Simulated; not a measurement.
Reaction (ligand exchange at the Sn–C bond): `CC#[C][SnH3]` + `CCS` → `CC[S][SnH3]` + `C#CC`

Calculated with an electronic-structure code (gas phase, PBE0-D4/def2-TZVP geometries, no zero-point term in ΔE). CCSD(T)/CBS adds triple-zeta CCSD(T) − MP2 to the extrapolated MP2 energy (def2 sets, frozen cores). This one scheme is used for every species. DFT in def2-TZVPP. def2 core potentials past Kr. For Sn outer-core shells are correlated without core-valence functions, which leaves a few kJ/mol of doubt a bond. Each species was taken in one conformer, which may not be the lowest.

`CC#[C][SnH3]`:

```xyz
10

C    -0.294    1.192    2.003
C    -0.114    0.457    0.767
C     0.037   -0.156   -0.265
Sn    0.298   -1.208   -2.030
H     0.263    0.724    2.818
H    -1.348    1.223    2.287
H     0.060    2.221    1.899
H     0.744   -0.112   -3.255
H    -1.170   -1.974   -2.428
H     1.525   -2.366   -1.796
```

`CCS`:

Z-matrix (Å, degrees):
```
C
C 1 1.514
H 1 1.094 2 110.6
H 1 1.091 2 111.0 3 120.4
H 1 1.093 2 111.0 3 -119.6
S 2 1.813 1 114.1 3 -177.2
H 2 1.092 1 111.5 3 58.7
H 2 1.093 1 110.8 3 -60.2
H 6 1.343 2 96.8 1 -62.2
```

`CC[S][SnH3]`:

Cartesian coordinates in Å:
```
C 0.134 1.622 0.212
C -0.617 0.574 1.004
S 0.323 -0.960 1.310
Sn 0.398 -1.884 -0.900
H 0.349 1.281 -0.804
H 1.085 1.863 0.689
H -0.458 2.539 0.135
H -1.568 0.320 0.529
H -0.850 0.944 2.006
H 0.764 -3.536 -0.717
H -1.143 -1.644 -1.601
H 1.584 -1.119 -1.864
```

`C#CC`:

Cartesian coordinates in Å:
```
C 1.084 1.253 0.380
C 0.319 0.369 0.112
C -0.605 -0.700 -0.212
H 1.762 2.038 0.617
H -1.622 -0.316 -0.319
H -0.327 -1.184 -1.151
H -0.611 -1.460 0.572
```

```csv
level,ΔE (kcal/mol),difference from CCSD(T)/CBS
PBE-D4,-10.3,-0.7
r2SCAN-D4,-9.7,-0.1
PBE0-D4,-9.9,-0.3
ωB97X-V,-8.5,1.1
ωB97M-V,-8.9,0.7
PBE,-9.3,0.3
HF/def2-TZVPP,-6.8,2.8
SCS-MP2/def2-TZVPP,-6.7,2.9
CCSD(T)/def2-TZVPP,-6.9,2.7
SCS-MP2/def2-QZVPP,-8.2,1.4
CCSD(T)/CBS,-9.6,0
```

Largest T1 diagnostic among the species: 0.013.

The D4 term adds −1.7 kcal/mol with B3LYP and −0.9 kcal/mol with PBE0; it sums over pairs of atoms, weighted by their polarisabilities, and B3LYP, whose exchange is more repulsive, gets the larger term.

B3LYP here is the variant with VWN-RPA as its local correlation; programs differ in this.

CCSD(T)/CBS has its own doubt, a few kJ/mol and more with outer-core shells, so smaller differences from it don't rank the levels.

Wall times of runs on species here (7 to 12 atoms): PBE-D4/def2-TZVPP single point (4 runs), 0.7 to 3 s each; r2SCAN-D4/def2-TZVPP single point (4 runs), 1.4 to 6 s each; wB97X-V/def2-TZVPP single point (4 runs), 2.1 to 9.5 s each; wB97M-V/def2-TZVPP single point (4 runs), 2.6 to 14 s each; MP2/def2-QZVPP single point (3 runs), 9.5 to 26 s each; CCSD(T)/def2-TZVPP single point (4 runs), 7 s to 4.3 min each. They ran on 4 threads of Arm Neoverse V1 or Intel Xeon Platinum 8259CL. The hosts were shared, and the program was a development build.
